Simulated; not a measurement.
Computed with an electronic-structure code on PBE0-D4/def2-TZVP structures; ΔE is electronic, products minus reactants. CCSD(T)/CBS is the MP2 limit (def2-TZVPP, def2-QZVPP) plus CCSD(T) − MP2 in def2-TZVPP, frozen cores. DFT in def2-TZVPP. One conformer a species, not always the lowest. Close contacts that the SMILES don't draw, and that count in the energies: S···B 2.24 Å in `CBC(C)=S`.

`CBC(C)=S` + `CCF` → `CBC(C)F` + `CC=S`  (formal exchange of groups at a B–C bond)

| species | PBE-D4 energy (Eh) |
| --- | --- |
| `CBC(C)=S` | -541.25041 |
| `CCF` | -178.92867 |
| `CBC(C)F` | -243.60910 |
| `CC=S` | -476.55193 |

Question: Work out ΔE.

Answer: ΔE = (-243.60910) + (-476.55193) − (-541.25041) − (-178.92867) = 0.01805 Eh = +47.4 kJ/mol. CCSD(T)/CBS gives +31.0 kJ/mol.

Largest T1 diagnostic among the species: 0.018.

In def2-TZVPP, CCSD(T) changes the Hartree–Fock value by +21.7 kJ/mol (the triples alone add +6.2 kJ/mol) and MP2 changes it by +29.2 kJ/mol. The D4 term adds +3.6 kJ/mol with B3LYP and +2.0 kJ/mol with PBE0; it sums over pairs of atoms, weighted by their polarisabilities, and B3LYP, whose exchange is more repulsive, gets the larger term. From PBE to PBE0 (25 % exact exchange), in def2-TZVPP and without D4, ΔE moves by −6.1 kJ/mol.

B3LYP here is the variant with VWN-RPA as its local correlation; programs differ in this.

Wall-clock times of runs on species here (7 to 13 atoms): PBE-D4/def2-TZVPP single point (4 runs), 1 to 2.8 s each; PBE0-D4/def2-TZVP relaxation (4 runs), 6 to 31 s each; MP2/def2-QZVPP single point (4 runs), 7 to 26 s each; CCSD(T)/def2-TZVPP single point (4 runs), 9.5 s to 2.9 min each. They ran on 2 to 4 threads of Arm Neoverse V1 or Arm Neoverse V2 (where recorded). Some hosts were shared with other jobs. The program was a development build.
